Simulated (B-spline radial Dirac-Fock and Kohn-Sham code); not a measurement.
# How the binding energies of Fr⁷⁵⁺ add up

System: Fr⁷⁵⁺ in the configuration [Ne] 3s2; nuclear rms radius 5.6951 fm (A = 223).

The run's input, task.json:

```json
{"items": [{
  "Z": 87,
  "q": 75,
  "cfg": [[1, 0, 2], [2, 0, 2], [2, 1, 6], [3, 0, 2]],
  "A": 223,
  "rrms": 5.6951,
  "do": ["binding"]
}]}
```

Run with: `python xray_run.py task.json out`

Level of theory: relaxed Dirac-Fock hole states (ΔSCF) with Breit and QED corrections and a finite nucleus; a radial atomic solver. Correlation energy is missing from these numbers. Energies are counted from the vacuum level.

All terms are in eV, carry their sign (relaxation lowers the binding energy) and add up to the binding energy; ⟨r⟩ is the mean radius of the orbital in the initial state.

| subshell | −ε (Koopmans) | relaxation | Gaunt | retardation | QED | binding energy | ⟨r⟩ (bohr) |
| --- | --- | --- | --- | --- | --- | --- | --- |
| 1s | 109072.2 | -29.33 | -417.73 | 35.52 | -210.96 | 108449.7 | 0.015 |
| 2s | 25608.3 | -4.15 | -48.16 | 3.22 | -34.88 | 25524.4 | 0.061 |
| 2p1/2 | 24957.6 | -6.63 | -82.64 | 7.13 | -2.32 | 24873.2 | 0.049 |
| 2p3/2 | 21957.7 | -4.45 | -51.84 | 11.94 | -4.71 | 21908.6 | 0.059 |
| 3s | 10439.9 | -0.27 | -13.02 | 1.46 | -9.70 | 10418.3 | 0.148 |

For the deepest level, K (1s), the Breit terms make up -0.352 % of the binding energy, QED -0.195 % and orbital relaxation -0.027 %.

Going to the tabulated ground configuration of the next ion removes an electron from M1 (3s), computed at 10418.3 eV. NIST lists 10420 ± 100 eV as the ionisation energy of this species (theoretical), +1.67 eV from the computed value, within the stated uncertainty.
